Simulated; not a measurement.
Consider the substitution at a C–Zn bond: `[CH3][Zn][CH2]Cl` + `N=C(O)O` → `COC(=N)O` + `Cl[CH2][ZnH]`.

Isolated molecules relaxed with PBE0-D4/def2-TZVP; ΔE leaves out vibrations. CCSD(T)/CBS is the MP2 limit (def2-TZVPP, def2-QZVPP) plus CCSD(T) − MP2 in def2-TZVPP, frozen cores. DFT in def2-TZVPP. B3LYP here is the variant with VWN-RPA as its local correlation; programs differ in this. Scalar relativity is left out up to krypton. One conformer a species, not always the lowest.

`[CH3][Zn][CH2]Cl`:

```xyz
9

C    -0.024    1.903    0.513
Zn    0.100    0.019    0.091
C     0.167   -1.878   -0.384
Cl   -1.157   -2.138   -1.585
H    -0.861    2.364   -0.016
H    -0.176    2.054    1.585
H     0.890    2.429    0.224
H    -0.029   -2.560    0.443
H     1.090   -2.192   -0.870
```

`N=C(O)O`:

Cartesian coordinates in Å:
```
N -1.091 0.311 0.008
C 0.085 -0.151 0.047
O 0.337 -1.384 0.481
O 1.249 0.415 -0.298
H -1.140 1.261 -0.343
H -0.519 -1.759 0.719
H 1.079 1.307 -0.613
```

`COC(=N)O`:

Z-matrix (Å, degrees):
```
C
O 1 1.412
H 1 1.094 2 111.2
H 1 1.088 2 106.1 3 -118.8
H 1 1.094 2 111.1 3 122.4
C 2 1.335 1 116.4 3 -61.2
O 6 1.335 2 107.8 1 180.0
N 6 1.264 2 130.6 1 -0.0
H 7 0.965 6 105.5 2 180.0
H 8 1.012 6 113.4 2 -0.0
```

`Cl[CH2][ZnH]`:

```xyz
6

Cl   -0.466    1.171   -1.508
C    -0.578    0.367    0.105
Zn    0.970   -0.823    0.200
H    -0.587    1.163    0.849
H    -1.543   -0.138    0.134
H     2.203   -1.740    0.220
```

(1) Is it downhill or uphill in electronic energy at CCSD(T)/CBS, and by how much? (Best estimate.)

(2) What do these levels give: PBE-D4, PBE0-D4, ωB97X-V, r2SCAN, B3LYP, HF/CBS(def2)? (Best estimate.)

Largest T1 diagnostic among the species: 0.014.

## Answers

(1) The program gave: Uphill: ΔE = +17.6 kcal/mol.

(2) The calculation gave: PBE-D4 16.7, PBE0-D4 16.5, ωB97X-V 15.1, r2SCAN 16.7, B3LYP 16.1, HF/CBS(def2) 12.8 kcal/mol.

In def2-TZVPP, CCSD(T) changes the Hartree–Fock value by +3.8 kcal/mol (the triples alone add +0.2 kcal/mol) and MP2 by +6.0 kcal/mol. The D4 term adds −0.8 kcal/mol with B3LYP and −0.4 kcal/mol with PBE0; it sums over pairs of atoms, weighted by their polarisabilities, and B3LYP, whose exchange is more repulsive, gets the larger term.

Wall times of runs on species here (6 to 10 atoms): PBE-D4/def2-TZVPP single point (4 runs), 1.4 to 3.9 s each; PBE0-D4/def2-TZVPP single point (4 runs), 1.5 to 5.5 s each; wB97X-V/def2-TZVPP single point (4 runs), 4.1 to 13 s each; PBE0-D4/def2-TZVP relaxation (4 runs), 12 to 33 s each; CCSD(T)/def2-TZVPP single point (2 runs), 32 to 76 s each; PBE0-D4/def2-TZVP vibrational analysis (3 runs), 47 to 70 s each. They ran on 2 to 4 threads of Arm Neoverse N1 or Arm Neoverse V2. The hosts were shared with other jobs. The program was a development build.
